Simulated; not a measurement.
Results of a calculation; reference values are marked as such.
H, 1 electrons, occupied as 1s1.

Code: a radial shooting solver on a logarithmic mesh with Libxc functionals. Model: non-relativistic Kohn-Sham, BP86, spin-polarised, spherical densities, point nucleus; open shells are filled with parallel spins first.

Energy parts (eV):
| part | energy |
|---|---|
| total | -13.615 |
| kinetic | 13.370 |
| electron-nucleus | -26.963 |
| Hartree | 8.337 |
| exchange-correlation | -8.358 |

Orbitals (lengths in bohr, moments of r in powers of bohr; r(90%) holds 90 % of the orbital's charge):
[
 {"orbital": "1s up", "occ.": "1", "eigenvalue (eV)": "-7.6264", "r(90%)": "2.76", "<r^2>": "3.214"}
]

The highest occupied level is 1s up at -7.626 eV. Spin moment in Bohr magnetons: 1. The density falls to 0.001 e/bohr^3 at r = 2.92 bohr.

Run time: the calculation behind this took 0.03 s of wall time on one thread (processor not recorded).
